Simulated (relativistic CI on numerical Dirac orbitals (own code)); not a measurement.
# Level scheme of Db⁸⁸⁺

Method of calculation: Dirac-Coulomb-Breit CI, separate exchange-only KLI orbitals for each configuration, model QED (radiative potential, 1s self-energy scaled to tabulated hydrogen-like ionisation energies), unscaled Slater integrals (own radial code, finite nucleus).

CI space (outside the closed core [Ne]): 3s2.3p5, 3s2.3p4.3d, 3s.3p6, 3s.3p5.3d, 3s.3p4.3d2, 3p6.3d, 3s2.3p4.4s, 3s2.3p3.3d.4p, 3s2.3p4.4p, 3s.3p4.3d.4s, 3p6.4s, 3s2.3p4.4d, 3s2.3p4.4f, 3p6.4p, 3s.3p5.4s, 3s.3p5.4p, 3p5.3d.4p, 3s.3p5.4d, 3s.3p5.4f, 3s2.3p4.5s, 3s2.3p3.4s.4p, 3s2.3p4.5p, 3s2.3p4.5d, 3s2.3p4.5f, 3s2.3p4.5g, 3s.3p4.4s2, 3s2.3p4.6s, 3s.3p5.5s, 3s2.3p3.3d2, 3s2.3p2.3d3, 3s.3p3.3d3, 3s2.3p2.3d2.4s, 3s2.3p2.3d2.4p, 3s2.3p2.3d2.4d, 3p5.3d2, 3p4.3d3, 3p4.3d2.4s, 3p4.3d2.4p, 3p4.3d2.4d, 3s2.3p3.3d.4s, 3s.3p3.3d2.4s, 3s2.3p2.3d.4s2, 3s2.3p2.3d.4s.4p, 3s2.3p2.3d.4s.4d, 3p5.3d.4s, 3p4.3d.4s2, 3p4.3d.4s.4p, 3p4.3d.4s.4d, 3s2.3p3.4s2, 3s.3p3.3d.4s2, 3s2.3p2.4s2.4p, 3s2.3p2.4s2.4d, 3s2.3p3.4p2, 3s2.3p2.3d.4p2, 3s.3p3.3d.4p2, 3s2.3p2.4s.4p2, 3s2.3p2.4p3, 3s2.3p2.4p2.4d. Double excitations out of closed p, d and f shells are left out; levels of such configurations are missing from the list, as are those of other unlisted configurations, and high levels can miss mixing partners. These lack a partner that the ground configuration has and come out too high: 3s2.3p4.4f, 3s.3p5.4p, 3s.3p5.4d, 3s.3p5.4f, 3s2.3p4.5s.

The lowest level is 3s2.3p5 2P°_3/2, with 100 % of that term; Hund's rules for 3s2.3p5 give 2P° with J = 3/2, in agreement.

| No. | Configuration | Term | J | E (eV) | % | Next component (%) | Landé g | Lifetime (s) |
| --- | --- | --- | --- | --- | --- | --- | --- | --- |
| 1 | 3s2.3p5 | 2P° | 3/2 | 0.00 | 100 |  | 1.304 |  |
| 2 | 3s2.3p4.3d | 2D | 3/2 | 373.41 | 34 | 33 4D | 1.156 | 1.40e-10 |
| 3 | 3s2.3p4.3d | 4D | 5/2 | 384.34 | 31 | 29 2F | 1.123 | 4.77e-11 |
| 4 | 3s2.3p4.3d | 2F | 7/2 | 385.65 | 38 | 30 2G | 1.078 | 4.01e-02 |
| 5 | 3s2.3p4.3d | 4P | 1/2 | 385.74 | 53 | 24 2P | 1.793 | 1.67e-11 |
| 6 | 3s2.3p4.3d | 2D | 3/2 | 419.17 | 65 | 19 4F | 0.810 | 9.08e-11 |
| 7 | 3s2.3p3.3d2 | 4F° | 3/2 | 770.43 | 27 | 25 2D° | 0.884 | 2.34e-11 |
| 8 | 3s2.3p4.3d | 2F | 7/2 | 771.59 | 49 | 41 4D | 1.228 | 3.03e-09 |
| 9 | 3s2.3p4.3d | 4F | 9/2 | 773.42 | 67 | 33 2G | 1.232 | 3.08e-09 |
| 10 | 3s2.3p3.3d2 | 2F° | 5/2 | 780.94 | 25 | 22 4F° | 0.963 | 1.57e-11 |
| 11 | 3s2.3p3.3d2 | 2G° | 7/2 | 781.22 | 27 | 21 2F° | 1.006 | 3.30e-11 |
| 12 | 3s2.3p3.3d2 | 4D° | 1/2 | 782.15 | 48 | 29 2P° | 0.216 | 9.69e-12 |
| 13 | 3s2.3p4.3d | 2P | 1/2 | 790.05 | 64 | 21 2S | 1.050 | 1.07e-12 |
| 14 | 3s2.3p4.3d | 2D | 5/2 | 820.79 | 57 | 21 4P | 1.187 | 3.38e-10 |
| 15 | 3s2.3p3.3d2 | 2P° | 3/2 | 824.02 | 24 | 21 2D° | 1.309 | 1.66e-11 |
| 16 | 3s2.3p4.3d | 2P | 3/2 | 831.58 | 45 | 33 2D | 1.190 | 2.95e-13 |
| 17 | 3s2.3p4.3d | 2D | 5/2 | 837.71 | 64 | 19 4D | 1.190 | 2.10e-13 |
| 18 | 3s2.3p3.3d2 | 4G° | 9/2 | 1162.30 | 33 | 17 2G° | 1.150 | 3.76e-11 |
| 19 | 3s2.3p3.3d2 | 4F° | 7/2 | 1170.89 | 22 | 22 2F° | 1.188 | 3.51e-12 |
| 20 | 3s2.3p3.3d2 | 2H° | 11/2 | 1189.69 | 43 | 31 4G° | 1.110 | 7.45e-11 |
| 21 | 3s2.3p3.3d2 | 4D° | 3/2 | 1189.92 | 34 | 20 2D° | 1.062 | 6.27e-13 |
| 22 | 3s2.3p3.3d2 | 2F° | 5/2 | 1190.04 | 24 | 17 4D° | 1.135 | 6.89e-13 |
| 23 | 3s2.3p3.3d2 | 4P° | 1/2 | 1190.75 | 40 | 22 2S° | 1.573 | 6.70e-13 |
| 24 | 3s2.3p3.3d2 | 4D° | 5/2 | 1191.48 | 27 | 18 4P° | 1.327 | 2.04e-12 |
| 25 | 3s2.3p2.3d3 | 4F | 3/2 | 1194.17 | 32 | 26 2D | 0.749 | 7.20e-12 |
| 26 | 3s2.3p3.3d2 | 2F° | 7/2 | 1198.94 | 31 | 29 2G° | 1.073 | 7.52e-13 |
| 27 | 3s2.3p3.3d2 | 2G° | 7/2 | 1217.89 | 24 | 21 2F° | 1.098 | 2.62e-13 |
| 28 | 3s2.3p3.3d2 | 2D° | 5/2 | 1218.23 | 26 | 20 4F° | 1.164 | 2.77e-13 |
| 29 | 3s2.3p3.3d2 | 2P° | 3/2 | 1224.89 | 23 | 18 4P° | 1.315 | 2.58e-13 |
| 30 | 3s2.3p3.3d2 | 2G° | 9/2 | 1225.83 | 39 | 25 2H° | 1.061 | 2.41e-13 |
| 31 | 3s2.3p3.3d2 | 2D° | 3/2 | 1239.38 | 27 | 24 4F° | 1.045 | 3.47e-13 |
| 32 | 3s2.3p3.3d2 | 2F° | 5/2 | 1247.88 | 47 | 22 2D° | 0.922 | 3.47e-13 |
| 33 | 3s2.3p3.3d2 | 2P° | 1/2 | 1253.10 | 49 | 35 4D° | 0.656 | 3.51e-13 |
| 34 | 3s2.3p3.3d2 | 4G° | 11/2 | 1578.22 | 45 | 24 2H° | 1.201 | 7.35e-13 |
| 35 | 3s2.3p3.3d2 | 2D° | 5/2 | 1594.96 | 31 | 22 2F° | 1.197 | 4.88e-13 |
| 36 | 3s2.3p2.3d3 | 4F | 5/2 | 1595.56 | 33 | 18 6G | 1.046 | 4.16e-13 |
| 37 | 3s2.3p3.3d2 | 2F° | 7/2 | 1598.93 | 32 | 30 4D° | 1.215 | 5.76e-13 |
| 38 | 3s2.3p3.3d2 | 4F° | 9/2 | 1603.97 | 42 | 27 2G° | 1.196 | 2.44e-13 |
| 39 | 3s2.3p2.3d3 | 4P | 3/2 | 1605.30 | 19 | 18 4F | 1.127 | 3.97e-13 |
| 40 | 3s2.3p2.3d3 | 2H | 9/2 | 1608.82 | 28 | 23 2G | 0.999 | 3.85e-13 |
| 41 | 3s2.3p2.3d3 | 2G | 7/2 | 1611.69 | 26 | 18 2F | 1.008 | 3.83e-13 |
| 42 | 3s2.3p2.3d3 | 4P | 1/2 | 1614.19 | 31 | 23 2P | 1.741 | 3.86e-13 |
| 43 | 3s2.3p3.3d2 | 2P° | 1/2 | 1625.92 | 48 | 19 4D° | 0.989 | 2.04e-13 |
| 44 | 3s2.3p3.3d2 | 2F° | 7/2 | 1648.85 | 35 | 25 4D° | 1.171 | 1.46e-13 |
| 45 | 3s2.3p3.3d2 | 2D° | 5/2 | 1654.12 | 32 | 22 2F° | 1.144 | 2.20e-13 |

Energies count from the lowest computed level; ° marks odd parity; lifetimes are radiative, by E1, M1, E2, M2, E3 decay to levels of this space only.

The mean weight of the leading LS term, summed over parents, in these 45 levels is 39 %, and that of the leading jj configuration (from the same eigenvectors) 100 %, so jj coupling describes them better and the LS labels are nominal.

At this charge energies of transitions that change n are usually good to better than 1 %, and those within a shell (Δn = 0) to a few per cent.

LS names give the leading component of a level, which can be under half, so a name can repeat, a term be missing and a line seem to break the LS rules.

The run behind this needed 14 s (wall time) on one thread of Intel Xeon 6975P-C (Granite Rapids). The host was shared with other jobs.
